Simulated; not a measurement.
Gas-phase electronic energies from the program, PBE0-D4/def2-TZVP geometries. CCSD(T)/CBS adds triple-zeta CCSD(T) − MP2 to the extrapolated MP2 energy (def2 sets, frozen cores). DFT in def2-TZVPP. Each species was taken in one conformer, which may not be the lowest.

Reaction (formal exchange of groups at a C–B bond): `OB([SiH3])CF` + `FCOC(F)F` → `FCC(F)OC(F)F` + `OB[SiH3]`

Question: Is it downhill or uphill in electronic energy at CCSD(T)/CBS, and by how much? (Estimate.)

Answer: The calculation gave: Uphill: ΔE = +5.1 kcal/mol.

Question: What do these levels give: PBE-D4, ωB97X-V, B2PLYP, PBE0, SCS-MP2/def2-QZVPP, CCSD/CBS(def2)? (Estimate.)

Answer: the program gave: PBE-D4 6.6, ωB97X-V 5.0, B2PLYP 5.4, PBE0 5.8, SCS-MP2/def2-QZVPP 4.8, CCSD/CBS(def2) 5.0 kcal/mol.

Largest T1 diagnostic among the species: 0.014.

In def2-TZVPP, CCSD(T) changes the Hartree–Fock value by +1.0 kcal/mol (the triples alone add +0.1 kcal/mol) and MP2 changes it by +1.3 kcal/mol.

Wall times of runs on species here: CCSD(T)/def2-TZVPP single point (4 runs), 9 s to 2.4 min each. They ran on 2 to 4 threads of various AMD EPYC and Arm Neoverse processors, plus one NVIDIA H100 GPU for one of the runs. Shared hosts and GPUs; development build.
